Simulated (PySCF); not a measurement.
Input of a run (LC-wPBE/def2-SV(P) geometry optimisation, gas phase (PySCF 2.14.0)), started from GFN2-xTB:
```
{"job": {"xc": "LC-wPBE", "basis": "def2-SV(P)", "grid": 1, "kind": "geom"}, "charge": 0, "multiplicity": 1}
F     -2.487609    -0.059037     0.147340
C     -1.132122    -0.026613     0.065712
C     -0.509779    -1.255214     0.016172
P      1.193188    -1.551356    -0.089301
C      1.856934     0.044835    -0.114011
P      1.119808     1.607519    -0.053564
C     -0.567522     1.230353     0.044323
H     -1.153940    -2.124949     0.046357
H      2.941251     0.070748    -0.179360
H     -1.251326     2.068368     0.093803
```

Output (energies in Eh, forces in Eh/bohr):
```
step   0  E = -935.94046559  max force = 0.024703
step   1  E = -935.92600370  max force = 0.056789
step   2  E = -935.93427269  max force = 0.028666
step   3  E = -935.94103472  max force = 0.012350
step   4  E = -935.94177320  max force = 0.004344
step   5  E = -935.94188699  max force = 0.001904
step   6  E = -935.94190836  max force = 0.000837
step   7  E = -935.94191024  max force = 0.000217
optimisation converged
```

Task: Summarise the run.

Result: The energy falls by 0.91 kcal/mol over 8 energy and gradient evaluations, the largest force component goes from 0.0247 to 2.2e-04 Eh/bohr, and the atoms move by 0.012 Å rms after alignment. The bond that changes most is F1–C2 (aryl fluorine to aromatic C–F carbon), which shortens by 0.023 Å. Bonds longer at the end by more than 0.005 Å: 5 of 10; shorter: 5. The energy rose by more than 1e-6 Eh at step 1.

Task: What are the final bond lengths?

Result: F1–C2 1.335 Å, C2–C3 1.387 Å, C3–P4 1.717 Å, P4–C5 1.716 Å, C5–P6 1.715 Å, P6–C7 1.717 Å, C2–C7 1.387 Å, C3–H8 1.095 Å, C5–H9 1.098 Å, C7–H10 1.095 Å. Numbering counts from 1 in the input's order; the species is `FC1=CP=CP=C1`.

The run used 112 basis functions and 74 SCF cycles in all. On one thread, Intel Xeon Platinum 8259CL at 2.50 GHz (x86_64), on a shared host, this took 2.1 min of wall time and 0.60 GiB of memory at its peak.

Whether it is a minimum is left open (no frequencies).
